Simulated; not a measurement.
**What each rung costs, and what it gives**

Saddle point of C₃H₁₁Al, closed shell (C₂H₇Al ([CH3][AlH][CH3]) + CH₄ → C₃H₉Al ([CH3][Al]([CH3])[CH3]) + H₂; bonds formed: Al1–C6, H2–H5; bonds broken: Al1–H2, H5–C6), PBE0-D4/def2-TZVP structure:

Al1  (0.208, -0.197, -0.265)
H2  (1.466, 0.900, -0.805)
C3  (0.994, -1.570, 0.875)
C4  (-1.131, -0.388, -1.670)
H5  (0.835, 1.332, -0.078)
C6  (-0.245, 1.535, 0.917)
H7  (1.450, -2.374, 0.291)
H8  (0.234, -2.030, 1.516)
H9  (1.767, -1.157, 1.529)
H10  (-0.824, -1.111, -2.431)
H11  (-2.083, -0.739, -1.259)
H12  (-1.322, 0.563, -2.176)
H13  (-0.671, 2.425, 0.451)
H14  (-1.085, 0.984, 1.364)
H15  (0.407, 1.828, 1.742)
(Å)

Barriers are electronic and count from the start structure reached by relaxing down the imaginary mode.

Computed with an electronic-structure code (basis: as named in each row); correlated methods freeze the cores. B3LYP uses VWN-RPA correlation. Extrapolation: Hartree–Fock as exp(−7.88 √X), correlation as X^−2.97.

Times are rough, for one single point on 8 threads of a shared host (Intel Xeon Platinum 8375C).

The estimate by CCSD(T) at an estimated basis limit (MP2 extrapolated from triple and quadruple zeta, plus CCSD(T) − MP2 in triple zeta) is 144.6 kJ/mol.

```csv
method,basis,time (s),barrier (kJ/mol),method less estimate
HF,STO-3G,under 1,299.5,154.9
PBE-D4,STO-3G,under 1,165.5,20.9
SPW92,def2-SVP,under 1,85.5,-59.1
B3LYP-D4,6-31G,under 1,172.9,28.2
PBE-D4,def2-SVP,under 1,110.3,-34.3
PBE0-D4,def2-SVP,under 1,125.1,-19.6
SPW92,def2-TZVPP,under 1,89.1,-55.5
PBE-D4,def2-TZVPP,1,113.5,-31.1
BLYP-D4,def2-TZVPP,1,130.9,-13.7
BHLYP-D4,def2-TZVPP,1,157.4,12.8
B3LYP-D4,def2-TZVPP,1,139.9,-4.8
PBE0-D4,def2-TZVPP,1,126.4,-18.2
wB97M-V,def2-SVP,2,139.2,-5.4
r2SCAN-D4,def2-TZVPP,2,119.5,-25.2
CAM-B3LYP-D4,def2-TZVPP,2,144.7,0.1
CCSD(T),def2-SVP,2,156.9,12.3
r2SCAN0-D4,def2-TZVPP,2,130.7,-13.9
B2PLYP,def2-TZVPP,2,145.2,0.6
RPA on PBE,def2-TZVPP,2,149.1,4.5
PBE-QIDH,def2-TZVPP,2,138.7,-5.9
B97M-V,def2-TZVPP,3,137.9,-6.7
wB97X-V,def2-TZVPP,3,146.2,1.6
wB97M-V,def2-TZVPP,3,144.0,-0.6
MP2,def2-QZVPP,11,141.1,-3.5
CCSD(T),def2-TZVPP,44,148.1,3.5
```

All methods are single points on the PBE0-D4 structures.

No T1 diagnostic of these runs exceeds 0.010.

Labels in which every atom is bracketed show which atoms are joined, not bond orders.
